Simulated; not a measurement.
The numbers below are computed, except where a source is named.
All-electron atom: Es2+ in [Rn] 5f11.

Level of theory: scalar-relativistic Kohn-Sham, PBE, spin-polarised, spherical densities, point nucleus; open shells are filled with parallel spins first (spin-orbit coupling, left out, can overturn this in heavy ions) (a radial shooting solver on a logarithmic mesh with Libxc functionals).

Energy parts (eV):
total: -920571.26
kinetic: 1124695.88
electron-nucleus: -2368042.08
Hartree: 337476.46
exchange-correlation: -14701.51

Orbitals (lengths in bohr, moments of r in powers of bohr):
| orbital | occ. | eigenvalue (eV) | <r^2> | <r^4> |
|---|---|---|---|---|
| 1s up | 1 | -139390.5 | 0.0002103 | 1.300e-07 |
| 1s down | 1 | -139390.5 | 0.0002103 | 1.300e-07 |
| 2s up | 1 | -26833.70 | 0.003113 | 0.00001715 |
| 2s down | 1 | -26833.69 | 0.003113 | 0.00001715 |
| 2p up | 3 | -21615.23 | 0.002917 | 0.00001707 |
| 2p down | 3 | -21615.21 | 0.002917 | 0.00001707 |
| 3s up | 1 | -6939.968 | 0.01999 | 0.0006040 |
| 3s down | 1 | -6939.567 | 0.01999 | 0.0006040 |
| 3p up | 3 | -5517.610 | 0.02219 | 0.0007704 |
| 3p down | 3 | -5517.181 | 0.02219 | 0.0007704 |
| 3d up | 5 | -4432.593 | 0.01861 | 0.0006016 |
| 3d down | 5 | -4432.255 | 0.01861 | 0.0006016 |
| 4s up | 1 | -1851.393 | 0.09082 | 0.01176 |
| 4s down | 1 | -1851.138 | 0.09082 | 0.01176 |
| 4p up | 3 | -1388.890 | 0.1086 | 0.01710 |
| 4p down | 3 | -1388.682 | 0.1086 | 0.01709 |
| 4d up | 5 | -975.6313 | 0.1175 | 0.02104 |
| 4d down | 5 | -975.3974 | 0.1174 | 0.02103 |
| 4f up | 7 | -555.0749 | 0.1117 | 0.02165 |
| 4f down | 7 | -554.6947 | 0.1117 | 0.02162 |
| 5s up | 1 | -434.5924 | 0.3727 | 0.1938 |
| 5s down | 1 | -433.3924 | 0.3720 | 0.1931 |
| 5p up | 3 | -287.2321 | 0.4820 | 0.3302 |
| 5p down | 3 | -285.6904 | 0.4809 | 0.3289 |
| 5d up | 5 | -146.7421 | 0.6532 | 0.6417 |
| 5d down | 5 | -144.9471 | 0.6521 | 0.6407 |
| 5f up | 7 | -19.7960 | 1.590 | 5.651 |
| 5f down | 4 | -18.0921 | 1.660 | 6.411 |
| 6s up | 1 | -73.4882 | 1.811 | 4.732 |
| 6s down | 1 | -71.9107 | 1.828 | 4.835 |
| 6p up | 3 | -39.5571 | 2.935 | 13.03 |
| 6p down | 3 | -38.4546 | 2.989 | 13.58 |

The highest occupied level is 5f down at -18.092 eV. Summed over all electrons, <r^2> = 53.29 bohr^2, which gives a Langevin (diamagnetic) susceptibility term of -42.2 x 10^-6 cm^3/mol.

Run time: the run behind this needed 0.57 s on one thread (processor not recorded).
